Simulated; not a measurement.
The gradient vanishes at this geometry of [trisilane]+ (point group C2v).

```xyz
11

Si     1.5432     0.8537    -0.0110
Si     0.2495    -1.2230    -0.1357
Si    -1.7512     0.1672     0.1243
H      2.8568     0.1683    -0.1558
H      1.1436     1.6835    -1.1637
H      1.2919     1.4431     1.3180
H      0.4837    -2.1230     1.0137
H      0.3316    -1.8796    -1.4579
H     -1.8066     1.0707    -1.0409
H     -1.6538     0.8270     1.4404
H     -2.6887    -0.9879     0.0686
```
Charge +1, spin multiplicity 2.

### Question
A frequency calculation with PBE0/def2-TZVP, unrestricted follows. What does it show?

### Answer
First-order saddle, 75i cm⁻¹. Harmonic wavenumbers (cm⁻¹): 75i, 105, 112, 245, 314, 320, 326, 345, 490, 523, 532, 569, 754, 820, 892, 892, 910, 917, 929, 2200, 2202, 2262, 2283, 2288, 2294, 2307, 2313. The lowest imaginary mode moves mainly H6, H9, H5, H10, H4. Stepping along it and relaxing lowers the energy by 0.21 kcal/mol: the bonds are kept (that point against this one: another conformation, H–Si–Si–Si torsions 42/43/81/161° against 62/180°), and the point group is then C2 (minimum). At this point <S²> = 0.76.
